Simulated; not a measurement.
The numbers below are computed, except where a source is named.
All-electron atom: Am24+ in [Xe] 4f14 5d3. Code: a radial shooting solver on a logarithmic mesh with Libxc functionals. Model: non-relativistic Kohn-Sham, PBE, spin-polarised, spherical densities, point nucleus; open shells are filled with parallel spins first (spin-orbit coupling, left out, can overturn this in heavy ions); relativity is left out, which matters for an element this heavy. Some entries of the table are withheld. Estimate them.

orbital,occ.,eigenvalue (eV),<1/r> (bohr^-1)
1s up,1,-107976.2,94.44
1s down,1,-107976.2,94.44
2s up,1,-19337.24,22.43
2s down,1,-19336.18,22.43
2p up,3,-18748.78,22.47
2p down,3,-18747.96,22.47
3s up,1,-5355.001,8.863
3s down,1,-5354.526,8.864
3p up,3,-5065.620,8.830
3p down,3,-5065.163,8.830
3d up,5,-4525.845,8.785
3d down,5,-4525.139,8.785
4s up,1,-1789.279,4.060
4s down,1,-1788.568,4.060
4p up,3,-1653.940,3.988
4p down,3,-1653.157,3.988
4d up,5,-1401.542,3.848
4d down,5,-1400.575,3.848
4f up,7,-1051.222,(1)
4f down,7,-1050.224,(2)
5s up,1,(3),2.033
5s down,1,(4),2.036
5p up,3,-733.1204,1.968
5p down,3,-728.0366,1.970
5d up,3,-629.6058,1.838
5d down,0,-624.5425,1.839

Answer. 
(1) 4f up <1/r> (bohr^-1): 3.634
(2) 4f down <1/r> (bohr^-1): 3.636
(3) 5s up eigenvalue (eV): -790.4990
(4) 5s down eigenvalue (eV): -785.4438

The calculation behind this took 0.2 s of wall time on one thread (processor not recorded).
